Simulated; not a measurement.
The nuclear charge of neutral nobelium is varied continuously with 102 electrons held in [Rn] 5f14 7s2. Calculated with a radial shooting solver on a logarithmic mesh with Libxc functionals: Dirac Kohn-Sham, PBE, spin-unpolarised, spherical densities, finite nucleus; Fermi nuclear charge, rms radius 5.9 fm (estimated from 0.836 A^(1/3) + 0.57 fm). By the Hellmann-Feynman theorem dE/dZ = E(electron-nucleus)/Z, the electronic potential at the nucleus (averaged over a nucleus of fixed radius).

Z,E (hartree),E(electron-nucleus)/Z (hartree),HOMO,e(HOMO) (eV),<r> HOMO (bohr)
101.8,-36568.5111,-954.170,5f7/2,-2.320,1.108
102,-36759.7157,-957.878,7s1/2,-4.137,3.768
102.2,-36951.6630,-961.597,7s1/2,-5.451,3.619
102.4,-37144.3553,-965.328,7s1/2,-6.845,3.491
102.6,-37337.7950,-969.072,7s1/2,-8.312,3.378
102.8,-37531.9849,-972.829,7s1/2,-9.846,3.277
103,-37726.9276,-976.601,7s1/2,-11.443,3.186

The central difference of E at Z = 102 is -957.880 hartree, to compare with the third column; the second derivative is -18.6 hartree.

Time and hardware: 7 timed runs behind this took 0.19 to 0.41 s of wall time each (median 0.2 s), on one thread (processor not recorded).
